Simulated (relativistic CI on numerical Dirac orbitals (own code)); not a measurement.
Method of calculation: Dirac-Coulomb-Breit CI, separate exchange-only KLI orbitals for each configuration, QED by a radiative potential, unscaled Slater integrals (own radial code, finite nucleus).

The strongest absorption lines from the ground level of an ion, among the configurations computed and to levels below about 325 eV (vacuum wavelength in nm, gf): 6.1440 (1.9), 8.5004 (7.1), 8.5177 (5.1), 8.5547 (3.3), 8.5884 (1.7), 11.280 (1.2), 11.630 (4.7), 11.823 (2.4).

(1) Which ion is it?
A. Th23+
B. Ra21+
C. Rn19+
D. Ra19+

Results:

(1) B. Ra21+ has 67 electrons and the ground level 4f14.5s2.5p5 2P°_3/2; the strongest line goes to 4f14.5s2.5p4.5d 2D_5/2. The pattern of lines fixes the number of electrons, and along that sequence the line energies rise steadily with the charge (about as its square where n changes within one kind of shell, about linearly where n is kept but much faster in heavy ions where fine structure, which grows about as Z⁴, sets the gap, and irregularly where shells cross), which fixes Z. Configurations outside the model, such as inner-shell arrays, can give stronger lines. At this charge energies of transitions that change n are usually good to better than 1 %, and those within a shell (Δn = 0) to a few per cent.

LS names give the leading component of a level, which can be under half, so a name can repeat, a term be missing and a line seem to break the LS rules.

Time and hardware: the run behind this took 3.3 s (wall time) on one thread of Arm Neoverse N1. The host was shared, so the time is rough.
